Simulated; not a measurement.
Consider the formal exchange of groups at a Ge–Si bond: `N=C[SiH2][GeH2][F]` + `CC(C)Cl` → `C[CH](Cl)[GeH2][F]` + `C[SiH2]C=N`.

Isolated molecules relaxed with PBE0-D4/def2-TZVP; ΔE leaves out vibrations. CBS: MP2 limit from def2 TZ/QZ plus the TZ coupled-cluster correction, frozen cores. DFT in def2-TZVPP. For Ge outer-core shells are correlated without core-valence functions, which leaves a few kJ/mol of doubt a bond. Scalar relativity is left out up to krypton. One conformer a species, not always the lowest.

`N=C[SiH2][GeH2][F]`:

```xyz
11

N    -1.261   -0.477   -1.794
C    -0.628   -1.286   -1.052
Si    0.664   -0.855    0.273
Ge    0.233    1.360    1.055
F    -0.209    2.244   -0.402
H    -1.021    0.499   -1.603
H    -0.843   -2.351   -1.206
H     0.588   -1.812    1.410
H     2.032   -0.925   -0.307
H     1.435    2.117    1.645
H    -0.989    1.485    1.982
```

`CC(C)Cl`:

```xyz
11

C    -0.364    0.939   -0.808
C     0.506   -0.139   -0.206
C    -0.045   -0.700    1.084
Cl    0.705   -1.477   -1.398
H     0.058    1.314   -1.741
H    -1.366    0.555   -1.011
H    -0.451    1.774   -0.106
H     1.519    0.236   -0.052
H    -0.125    0.100    1.826
H    -1.039   -1.123    0.926
H     0.603   -1.480    1.485
```

`C[CH](Cl)[GeH2][F]`:

```xyz
11

C     0.659   -0.623   -1.125
C    -0.019    0.546   -0.453
Cl   -1.553    0.977   -1.288
Ge   -0.550    0.205    1.403
F     0.919   -0.236    2.245
H     0.902   -0.390   -2.164
H     0.024   -1.512   -1.115
H     1.586   -0.858   -0.595
H     0.602    1.441   -0.498
H    -1.089    1.460    2.099
H    -1.481   -1.010    1.492
```

`C[SiH2]C=N`:

```xyz
11

C     1.033   -0.954   -0.919
Si    0.134   -0.340    0.600
C    -0.640    1.360    0.294
N    -1.876    1.645    0.364
H     1.480   -1.933   -0.734
H     0.350   -1.043   -1.766
H     1.835   -0.266   -1.199
H     1.080   -0.242    1.746
H    -0.991   -1.244    0.972
H     0.020    2.195    0.019
H    -2.426    0.822    0.625
```

CCSD(T)/CBS gives -2.0 kcal/mol.

(1) Another level gave -0.5 kcal/mol. Which?
A. CCSD(T)/def2-TZVPP
B. MP2/def2-TZVPP
C. r2SCAN-D4/def2-TZVPP
D. PBE-D4/def2-TZVPP

Largest T1 diagnostic among the species: 0.013.

## Answers

(1) C. r2SCAN-D4 -0.5, CCSD(T)/def2-TZVPP -1.7, MP2/def2-TZVPP -3.2, PBE-D4 1.0 kcal/mol.

CCSD(T)/CBS has its own doubt, a few kJ/mol and more with outer-core shells, so smaller differences from it don't rank the levels.

Wall-clock times of runs on species here (11 atoms): PBE-D4/def2-TZVPP single point (4 runs), 1.9 to 4.9 s each on 2 to 4 threads; PBE0-D4/def2-TZVPP single point (4 runs), 2.3 to 6.5 s each on 2 to 4 threads; r2SCAN-D4/def2-TZVPP single point (4 runs), 3 to 8 s each on 2 to 4 threads; PBE0-D4/def2-TZVP relaxation (4 runs), 14 to 34 s each on 2 to 4 threads, plus one NVIDIA H100 GPU for one of the runs; PBE0-D4/def2-TZVP vibrational analysis (3 runs), 1.9 to 3.4 min each on 2 to 4 threads; CCSD(T)/def2-TZVPP single point (4 runs), 3.8 s to 7.7 min each on 2 to 4 threads, plus one NVIDIA H100 GPU for one of the runs. They ran on various AMD EPYC, Arm Neoverse and Intel Xeon processors. The hosts and some GPUs were shared, so the times are rough. The program was a development build.
